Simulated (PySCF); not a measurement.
Spectra and structures to be paired. Computed, not measured: TDDFT CAM-B3LYP/def2-SVPD, vertical, gas phase, core orbitals frozen in the response in PySCF. Geometries: PBE0-D3(BJ)/def2-SVP; one conformer of each isolated species. Triplets are in the Tamm–Dancoff approximation. Relativistic effects are left out although some hold elements past zinc. Ions are computed without counter-ions or solvent.

A. `C#C[SiH2]N([SiH3])[SiH2]OC`
B. `FC(F)(F)C(C(=O)O)(F)F`
C. `FCc1c[c+]1F`
D. `[SiH3][CH2][GeH2][N]([SiH3])[SiH2]P`

Lowest singlet levels (six at most, fewer where fewer were computed) with oscillator strengths:

1. 210 nm (f 0.000); 200 nm (f 0.003); 198 nm (f 0.001); 191 nm (f 0.004); 177 nm (f 0.006); 172 nm (f 0.030); T1 4.90 eV
2. 178 nm (f 0.001); 171 nm (f 0.153); 166 nm (f 0.000); 157 nm (f 0.001); 151 nm (f 0.033); 144 nm (f 0.001); T1 6.14 eV
3. 210 nm (f 0.001); 196 nm (f 0.037); 188 nm (f 0.072); 188 nm (f 0.044); 181 nm (f 0.010); 177 nm (f 0.003); T1 5.50 eV
4. 219 nm (f 0.001); 153 nm (f 0.060); 147 nm (f 0.006); 143 nm (f 0.150); 138 nm (f 0.004); 130 nm (f 0.015); T1 5.11 eV

Question: Which spectrum belongs to which structure?

Answer: 1 = A, 2 = C, 3 = D, 4 = B.
- A: S1 at 5.92 eV, HOMO-1→LUMO (57%), HOMO-1→LUMO+4 (8%); Löwdin shares by element: HOMO nitrogen 45%, silicon 23% (atoms not listed hold the other 32%); LUMO carbon 35% or more, silicon 25% or more (atoms not listed hold the other 40%); HOMO -8.93 and LUMO 0.61 eV.
- B: S1 at 5.65 eV, HOMO→LUMO (95%); S1 has the pattern of n→π* at C=O; HOMO -10.94 and LUMO -0.29 eV.
- C: S1 at 6.97 eV, HOMO-1→LUMO (85%), HOMO-2→LUMO (9%); Löwdin shares by element: HOMO fluorine 47% or more, carbon 21% or more, hydrogen 19% or more; LUMO carbon 89%; HOMO -16.95 and LUMO -6.50 eV; point group Cs, 1 of its 6 listed states under f = 0.0005.
- D: S1 at 5.89 eV, HOMO→LUMO (82%); Löwdin shares by element: HOMO phosphorus 35%, nitrogen 25%, silicon 12% or more, hydrogen 7% or more (atoms not listed hold the other 21%); LUMO silicon 27% or more, germanium 14%, nitrogen 8% (atoms not listed hold the other 50%); HOMO -8.31 and LUMO 0.72 eV.
A and D have S1 within 0.03 eV of each other; their strongest listed levels stand at 7.19 eV (f 0.030) and 6.59 eV (f 0.072).

Cost: 4 timed runs behind this (TDDFT CAM-B3LYP/def2-SVPD; inputs of 9 to 21 atoms) took 63 s to 15 min of wall time each, on one thread of Arm Neoverse N1 (where recorded). Some hosts were shared with other jobs.
